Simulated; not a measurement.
Input:
A basis named .json is the Basis Set Exchange file of that set.

Input:
```yaml
crystal:
  periodic: [false, false, false]
  atoms:
    - {symbol: Ge, position_ang: [-0.00000000, -0.00000000, -0.04867710]}
    - {symbol: H, position_ang: [0.00000000, 0.00000000, 1.55766720]}
basis:
  gaussian:
    orbitals: def2-QZVPPD.json
    fitting: {mean_field: def2-universal-jkfit, correlation: def2-QZVPPD-RIFIT.json}
total_charge: 1
magnetization: {spin_polarized: false}
correlation: {method: mp2, electrons: outside_noble_gas}
```

### Question
What final total energy does it print?

### Answer
-2075.73767 Eh (RI-MP2/def2-QZVPPD). The basis has 128 functions.

This state (charge 1, singlet) is run at the relaxed geometry of the species with charge 0 and multiplicity 2.
